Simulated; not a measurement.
Ionisation ladder of caesium, from Cs18+ to Cs20+. Each ion is in the ground configuration listed by NIST, and IE = E(next ion) - E(this ion). Method: Dirac Kohn-Sham, PBE, spin-unpolarised, spherical densities, finite nucleus; open shells fill j = l - 1/2 first; Fermi nuclear charge, rms radius 4.8041 fm; computed with a radial shooting solver on a logarithmic mesh with Libxc functionals.

\begin{tabular}{lrrrrrrrr}
species & configuration & IE, Delta-SCF (eV) & -e(HOMO) (eV) & HOMO & <r> HOMO (bohr) & IE, NIST (eV) & kind & error (eV) \\ \hline
Cs18+ & [Kr] 4d1 & 477.67 & 461.44 & 4d3/2 & 0.697 & 476 & theory & +1.7 \\
Cs19+ & [Kr] & 598.64 & 581.80 & 4p3/2 & 0.671 & 597 & theory & +1.6 \\
Cs20+ & [Ar] 3d10 4s2 4p5 & 632.56 & 615.54 & 4p3/2 & 0.664 & 629 & theory & +3.6 \\
\end{tabular}

Reference values: NIST Atomic Spectra Database (exp. = measured, semi-emp. = semi-empirical, theory = theoretical value adopted there). The ionisation energy per charge of the ion left behind rises most, in proportion, at Cs19+ ([Kr]), from 25.140 to 29.932 eV. Spin polarisation and multiplet splitting are left out, so open shells lie too high by an amount that depends on their filling.

Beside tabulated values, note that spin-unpolarised runs miss the spin-polarisation part of the exchange energy of open shells.

Run times: 4 timed runs behind this took 0.08 to 2.6 s of wall time each, on one thread (processor not recorded).
